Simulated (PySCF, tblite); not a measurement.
C3H8Si2.
Bonds: C1–C2 (triple), C2–Si3, Si3–C4, C4–Si5. Hydrogens: H6 on C1; H7, H8 on Si3; H9, H10 on C4; H11, H12, H13 on Si5.

Computed with GFN2-xTB (tblite), gas phase: nudged elastic band of 9 images (0 to 8), spring 0.2 eV/Å², climbing image at the end, force threshold 0.05 eV/Å. The top image wasn't refined or checked by frequencies; at this threshold it can lie a kcal/mol or more above the true saddle point of the method.

Path: rotation about Si3–C4 (SiH2 silicon, sp3 carbon bound to silicon), followed by the dihedral C2–Si3–C4–Si5.

Image 0 (start, dihedral -65°):
```
atom  x, y, z in Å
C1      2.324    1.795    0.455
C2      1.799    0.713    0.454
Si3     0.983   -0.948    0.421
C4     -0.524   -0.838   -0.733
Si5    -1.922    0.310   -0.154
H6      2.783    2.742    0.457
H7      1.961   -1.921   -0.090
H8      0.579   -1.304    1.787
H9     -0.188   -0.510   -1.718
H10    -0.929   -1.841   -0.873
H11    -3.025    0.259   -1.121
H12    -2.416   -0.141    1.150
H13    -1.429    1.684   -0.053
```

Image 8 (end, 0.000 eV, dihedral 58°):
```
atom  x, y, z in Å
C1      1.855    1.528    1.709
C2      1.574    0.589    1.013
Si3     1.153   -0.861   -0.057
C4     -0.739   -1.007   -0.178
Si5    -1.644    0.511   -0.870
H6      2.099    2.353    2.317
H7      1.751   -0.644   -1.380
H8      1.718   -2.065    0.573
H9     -0.977   -1.873   -0.797
H10    -1.137   -1.230    0.813
H11    -3.084    0.232   -0.934
H12    -1.413    1.666   -0.002
H13    -1.163    0.801   -2.224
```

Q: What do the inner images look like?

A: 
Image 1: +0.004 eV, dihedral -50°
```
atom  x, y, z in Å
C1      2.141    1.824    0.582
C2      1.715    0.703    0.492
Si3     1.018   -1.006    0.357
C4     -0.557   -0.924   -0.706
Si5    -1.824    0.396   -0.195
H6      2.528    2.800    0.653
H7      2.030   -1.863   -0.278
H8      0.721   -1.488    1.712
H9     -0.271   -0.747   -1.744
H10    -1.038   -1.903   -0.692
H11    -3.005    0.305   -1.063
H12    -2.230    0.177    1.195
H13    -1.232    1.727   -0.331
```

Image 2: +0.021 eV, dihedral -35°
```
atom  x, y, z in Å
C1      1.989    1.831    0.715
C2      1.647    0.692    0.547
Si3     1.055   -1.044    0.294
C4     -0.594   -0.991   -0.658
Si5    -1.738    0.470   -0.250
H6      2.305    2.826    0.852
H7      2.079   -1.767   -0.475
H8      0.882   -1.660    1.616
H9     -0.384   -0.975   -1.729
H10    -1.132   -1.923   -0.476
H11    -2.985    0.343   -1.016
H12    -2.044    0.472    1.181
H13    -1.085    1.726   -0.618
```

Image 3: +0.039 eV, dihedral -20°
```
atom  x, y, z in Å
C1      1.867    1.821    0.858
C2      1.590    0.678    0.611
Si3     1.087   -1.062    0.230
C4     -0.631   -1.042   -0.597
Si5    -1.667    0.528   -0.322
H6      2.127    2.820    1.063
H7      2.096   -1.639   -0.671
H8      1.057   -1.805    1.497
H9     -0.512   -1.190   -1.671
H10    -1.201   -1.902   -0.243
H11    -2.975    0.368   -0.971
H12    -1.856    0.746    1.113
H13    -0.987    1.680   -0.914
```

Image 4 (top): +0.049 eV, dihedral -4°
```
atom  x, y, z in Å
C1      1.781    1.795    1.012
C2      1.549    0.662    0.682
Si3     1.115   -1.062    0.165
C4     -0.666   -1.076   -0.522
Si5    -1.615    0.568   -0.411
H6      2.001    2.785    1.292
H7      2.079   -1.480   -0.863
H8      1.235   -1.923    1.349
H9     -0.642   -1.392   -1.566
H10    -1.241   -1.839    0.003
H11    -2.974    0.378   -0.933
H12    -1.687    0.996    0.986
H13    -0.939    1.589   -1.211
```

Image 5: +0.047 eV, dihedral 11°
```
atom  x, y, z in Å
C1      1.738    1.751    1.180
C2      1.530    0.644    0.761
Si3     1.136   -1.041    0.101
C4     -0.693   -1.090   -0.439
Si5    -1.587    0.586   -0.515
H6      1.934    2.722    1.536
H7      2.026   -1.297   -1.040
H8      1.400   -2.011    1.175
H9     -0.762   -1.570   -1.416
H10    -1.246   -1.735    0.244
H11    -2.986    0.369   -0.905
H12    -1.549    1.218    0.803
H13    -0.945    1.454   -1.504
```

Image 6: +0.032 eV, dihedral 27°
```
atom  x, y, z in Å
C1      1.733    1.692    1.354
C2      1.528    0.624    0.844
Si3     1.151   -1.002    0.043
C4     -0.712   -1.084   -0.354
Si5    -1.583    0.583   -0.628
H6      1.925    2.631    1.790
H7      1.949   -1.100   -1.187
H8      1.537   -2.063    0.985
H9     -0.858   -1.710   -1.235
H10    -1.223   -1.598    0.462
H11    -3.009    0.345   -0.883
H12    -1.444    1.407    0.572
H13    -1.000    1.276   -1.779
```

Image 7: +0.012 eV, dihedral 42°
```
atom  x, y, z in Å
C1      1.761    1.617    1.534
C2      1.539    0.604    0.928
Si3     1.158   -0.946   -0.012
C4     -0.725   -1.058   -0.270
Si5    -1.598    0.560   -0.747
H6      1.964    2.511    2.052
H7      1.859   -0.889   -1.302
H8      1.647   -2.082    0.785
H9     -0.930   -1.813   -1.030
H10    -1.181   -1.429    0.649
H11    -3.039    0.309   -0.871
H12    -1.371    1.562    0.294
H13    -1.089    1.053   -2.029
```

The largest changes of bonds and angles from start to top: Si3–C4 1.902 → 1.909 Å, Si5–H12 1.466 → 1.463 Å, C4–Si5 1.899 → 1.901 Å, C1–C2–Si3 179.0 → 177.5°, C2–Si3–H8 108.8 → 107.5°, C2–Si3–C4 108.0 → 109.0°. GFN2-xTB torsional profiles can miss by a kcal/mol or more and can put conformers in the wrong order.

Q: What do single points at PBE0/pcSseg-1 (PySCF, no dispersion term) give on some images?

A: 
```csv
image,GFN2-xTB E (eV),DFT E (eV),HOMO (eV),LUMO (eV),dipole (D)
0,0.000,0.000,-8.16,-0.04,0.54
2,0.021,0.021,-8.17,-0.06,0.43
4,0.049,0.052,-8.20,-0.09,0.36
6,0.032,0.035,-8.18,-0.08,0.40
8,0.000,-0.002,-8.16,-0.06,0.50
```

Energies count from image 0 at each level. At the GFN2-xTB top the DFT energy is 1.2 kcal/mol against 1.1; the geometries weren't optimised at the DFT level.

What follows is the cost of the whole band run. Time: 4.6 s of wall time; peak memory 0.18 GiB. Hardware: one thread, Arm Neoverse N1 (aarch64), shared host with 64 logical CPUs at a one-minute load of 58.
